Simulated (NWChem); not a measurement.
|  | SMILES | formula | geometry optimised at |
|---|---|---|---|
| A | [CH3][Al]([CH3])[Cl] | C2H6AlCl | PBE0/def2-SVP |
| B | [Sb]([CH3])([Cl])[CH3] | C2H6ClSb | PBE0/def2-SVP |
| C | [OH][Ge][O]C | CH4GeO2, singlet | PBE0/def2-SVP |
| D | [CH3][Bi]([CH3])[Cl] | C2H6BiCl | PBE0/def2-SVP |

**Question.** Rank by static isotropic polarisability, lowest first, as NWChem gives it at PBE/def2-SVPD; def2 core potentials past Kr. Flexible species stand in one conformer each, which need not be the lowest.

**Answer.** C (55.5 bohr³), A (68.2 bohr³), B (86.5 bohr³), D (92.2 bohr³)
